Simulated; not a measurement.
Start from `C[SiH](F)[O][AlH2]` and change one atom or group to get `C[SiH](F)[ZnH]`.

PBE0-D4/def2-TZVP geometries, multiplicity 1. Each molecule was computed in one conformer, which needn't be the lowest.

Scalar relativity is left out up to krypton.

```tsv
property	`C[SiH](F)[O][AlH2]`
HOMO–LUMO gap (PBE0/def2-TZVPP) / eV	7.23
HOMO energy (B3LYP/def2-TZVPP) / eV	-8.27
LUMO energy (ωB97M-V/def2-TZVPP) / eV	0.35
HOMO energy (PBE0/def2-TZVPP) / eV	-8.45
LUMO energy (PBE0/def2-TZVPP) / eV	-1.22
HOMO energy (ωB97M-V/def2-TZVPP) / eV	-10.69
```

Task: What does the change do to each property? (An estimate is asked.)

Result: Computed: 
| property | `C[SiH](F)[ZnH]` | shift |
| --- | --- | --- |
| HOMO–LUMO gap (PBE0/def2-TZVPP) / eV | 5.76 | -1.47 |
| HOMO energy (B3LYP/def2-TZVPP) / eV | -6.90 | 1.37 |
| LUMO energy (ωB97M-V/def2-TZVPP) / eV | 0.20 | -0.15 |
| HOMO energy (PBE0/def2-TZVPP) / eV | -7.07 | 1.38 |
| LUMO energy (PBE0/def2-TZVPP) / eV | -1.31 | -0.09 |
| HOMO energy (ωB97M-V/def2-TZVPP) / eV | -9.11 | 1.58 |

With PBE0 the HOMO rises by 1.38 eV and the LUMO falls by 0.09 eV, so the gap narrows by about 1.47 eV. PBE moves the HOMO by 1.13 eV and ωB97M-V by 1.58 eV.

B3LYP here is the variant with VWN-RPA as its local correlation; programs differ in this.

Positive LUMOs are unbound, so they and the gaps depend on the basis.

Wall times of runs on species here (9 to 11 atoms): PBE0-D4/def2-TZVPP single point (2 runs), 2.3 to 2.4 s each; wB97M-V/def2-TZVPP single point (2 runs), 9 to 9.5 s each; PBE0-D4/def2-TZVP relaxation (2 runs), 14 to 79 s each. They ran on 4 threads of Arm Neoverse V2. The hosts were shared with other jobs. The program was a development build.
